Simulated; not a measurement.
Abstraction of Cl: GeH2(CH3)Cl + C2H9Si2 → GeH2(CH3) + C2H9ClSi2

Species: GeH2(CH3)Cl, singlet; C2H9Si2 `C[SiH][SiH2]C`, doublet; GeH2(CH3), doublet; C2H9ClSi2 `C[SiH2][SiH](C)Cl`, singlet. A radical takes Cl: the energy is the difference in strength between the Ge–Cl bond broken and the Si–Cl bond made.

Shapes, held fixed at every level: PBE0-D4/def2-TZVP. Flexible molecules stand in one conformer, not always the lowest. Programs: an electronic-structure code. Electronic energies: no zero-point or thermal term.

(1) Estimate ΔE of this reaction.

Answers

(1) The highest level, CCSD(T)/def2-TZVPP, gives ΔE = -32.0 kJ/mol; the levels span -44.7 to -31.8. The column of differences is taken from that level and isn't an error. No measured value is set beside it here. Open shells run unrestricted. Relativity is left out for Ge. Outer-core shells of Ge are correlated in most correlated rows, in sets that cover them unevenly.

```csv
level,kind,ΔE (kJ/mol),less CCSD(T)/def2-TZVPP
MP2/def2-TZVPP,perturbation theory,-35.3,-3.3
PBE-D4/def2-TZVPP,GGA,-31.8,+0.2
r2SCAN-D4/def2-TZVPP,meta-GGA,-32.8,-0.8
PBE0-D4/def2-TZVPP,global hybrid,-32.8,-0.8
wB97M-V/def2-TZVPP,range-separated hybrid,-44.7,-12.7
wB97X-V/def2-TZVPP,range-separated hybrid,-36.2,-4.2
CCSD/def2-TZVPP,coupled cluster or CI,-31.9,+0.1
CCSD(T)/def2-TZVPP,coupled cluster or CI,-32.0,0.0
```

Timing: 27 timed runs behind this (inputs of 7 to 14 atoms) needed 1.5 s to 2.8 min of wall time each (median 8 s), on 2 threads of AMD EPYC 7R13 (where recorded), plus one NVIDIA H100 GPU for 13 of the runs. Some hosts and some GPUs were shared, so the times are rough. The program was a development build.
